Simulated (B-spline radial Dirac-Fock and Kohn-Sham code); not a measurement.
# X-ray scattering factor of Lr⁶⁵⁺

System: the Lr⁶⁵⁺ ion in the configuration [Kr] 4d2.

Method: Dirac-Fock densities. Computed with a radial B-spline solver. f₀ is the Fourier transform of the spherical electron density, S the Waller-Hartree incoherent function, and s = sin θ/λ.

```
s (Å⁻¹)      f₀       S
      0  38.000   0.000
   0.05  37.980   0.019
    0.1  37.921   0.075
   0.15  37.822   0.169
    0.2  37.684   0.299
   0.25  37.508   0.463
    0.3  37.295   0.661
   0.35  37.046   0.891
    0.4  36.762   1.150
   0.45  36.446   1.436
    0.5  36.097   1.747
    0.6  35.313   2.435
    0.7  34.426   3.192
    0.8  33.452   4.000
    0.9  32.410   4.840
      1  31.317   5.697
    1.1  30.190   6.558
    1.2  29.046   7.413
    1.4  26.768   9.080
    1.6  24.584  10.667
    1.8  22.564  12.163
      2  20.746  13.563
    2.5  17.099  16.629
      3  14.456  19.094
    3.5  12.385  21.108
      4  10.628  22.846
      5   7.866  25.798
      6   6.156  28.168
```

f₀ starts at the number of electrons, 38, and has fallen to half at s ≈ 2.24 Å⁻¹. The sum of ⟨r²⟩ over the electrons is 1.080 bohr².
